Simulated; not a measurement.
Species: the rutherfordium ion Rf85+. Configuration: [Ar] 3d1. Method: scalar-relativistic Kohn-Sham, r2SCAN, spin-unpolarised, spherical densities, finite nucleus; meta-GGA in the generalised Kohn-Sham scheme; Fermi nuclear charge, rms radius 5.95 fm (estimated from 0.836 A^(1/3) + 0.57 fm); computed with a radial shooting solver on a logarithmic mesh with Libxc functionals.

Local quantities along the radius. ELF = 1/(1 + alpha^2) is the electron localisation function; alpha = (tau - tau_W)/tau_unif compares the Pauli kinetic energy density with that of the uniform gas; -r V(r) is the screened charge that the Kohn-Sham potential presents (atomic units); r v_xc is r times the local exchange-correlation potential (hartree bohr, multiplicative part alone); s = |grad rho|/(2 (3 pi^2)^(1/3) rho^(4/3)) is the reduced gradient. tau is taken from the large components.

r (bohr)	ELF	alpha	-r V(r)	r v_xc	s
0.001013	1.000	0.01881	103.5	-0.2167	0.9504
0.001133	1.000	0.02035	103.5	-0.2301	0.9069
0.001257	1.000	0.02201	103.4	-0.2435	0.8707
0.001395	0.999	0.02394	103.4	-0.2578	0.8383
0.00156	0.999	0.02637	103.3	-0.2743	0.8076
0.001731	0.999	0.02905	103.2	-0.2906	0.7828
0.001921	0.999	0.03222	103.1	-0.3079	0.7614
0.002148	0.999	0.03634	103.0	-0.3276	0.7422
0.002384	0.998	0.04099	102.9	-0.3468	0.7278
0.002645	0.998	0.04666	102.7	-0.3669	0.7167
0.002958	0.997	0.05425	102.6	-0.3894	0.7082
0.003283	0.996	0.06310	102.4	-0.4112	0.7037
0.003642	0.995	0.07426	102.2	-0.4338	0.7023
0.004074	0.992	0.08975	102.1	-0.4589	0.7043
0.004521	0.988	0.1085	101.9	-0.4831	0.7093
0.005016	0.983	0.1331	101.6	-0.5082	0.7171
0.00561	0.972	0.1685	101.4	-0.5364	0.7284
0.006225	0.957	0.2129	101.1	-0.5635	0.7409
0.006908	0.931	0.2726	100.9	-0.5904	0.7543
0.007726	0.885	0.3602	100.5	-0.6153	0.7676
0.008573	0.819	0.4700	100.2	-0.6268	0.7760
0.009513	0.727	0.6130	99.85	-0.6169	0.7764
0.01064	0.606	0.8057	99.39	-0.5813	0.7619
0.01181	0.495	1.010	98.95	-0.5502	0.7286
0.0131	0.406	1.209	98.51	-0.5518	0.6722
0.01465	0.350	1.362	98.04	-0.5889	0.5877
0.01626	0.339	1.398	97.60	-0.6579	0.4974
0.01804	0.366	1.316	97.11	-0.6990	0.4119
0.02018	0.437	1.136	96.54	-0.7287	0.3426
0.02239	0.530	0.9413	96.03	-0.8107	0.3083
0.02484	0.630	0.7657	95.49	-0.8875	0.3033
0.02779	0.722	0.6210	94.87	-0.9476	0.3253
0.03083	0.780	0.5311	94.26	-0.9835	0.3657
0.03421	0.812	0.4815	93.64	-1.008	0.4214
0.03827	0.817	0.4734	92.99	-1.039	0.4959
0.04246	0.788	0.5184	92.38	-1.061	0.5762
0.04712	0.709	0.6414	91.75	-1.039	0.6610
0.0527	0.541	0.9209	90.96	-0.8924	0.7374
0.05848	0.348	1.370	90.22	-0.7336	0.7545
0.06489	0.218	1.893	89.71	-0.7925	0.6707
0.07258	0.189	2.074	89.20	-0.8982	0.4766
0.08053	0.263	1.673	88.51	-0.7634	0.3101
0.08936	0.445	1.117	88.28	-1.078	0.2485
0.09995	0.667	0.7070	87.87	-1.216	0.2927
0.1109	0.791	0.5135	87.39	-1.189	0.3953
0.1231	0.844	0.4298	87.02	-1.198	0.5364
0.1376	0.854	0.4132	86.68	-1.181	0.7340
0.1527	0.831	0.4504	86.42	-1.127	0.9794
0.1695	0.771	0.5457	86.18	-1.032	1.321
0.1895	0.640	0.7504	85.86	-0.7944	1.867
0.2103	0.444	1.120	85.25	-0.2240	2.659
0.2334	0.225	1.858	85.11	-0.1032	3.936
0.261	0.070	3.635	84.91	0.09304	6.324
0.2896	0.017	7.698	85.07	-0.07089	10.38
0.3214	0.003	18.64	85.08	-0.08110	18.11
0.3595	0.000	56.92	85.05	-0.04985	35.59
0.3989	0.000	190.1	85.02	-0.02372	72.19

On this mesh the ELF has minima near r = 0.016, 0.073 bohr, which separate the shells, and maxima near 0.038 (0.82), 0.14 (0.85).

Time and hardware: the run behind this took 0.09 s of wall time on one thread of Arm Neoverse N1. The host was shared with other jobs.
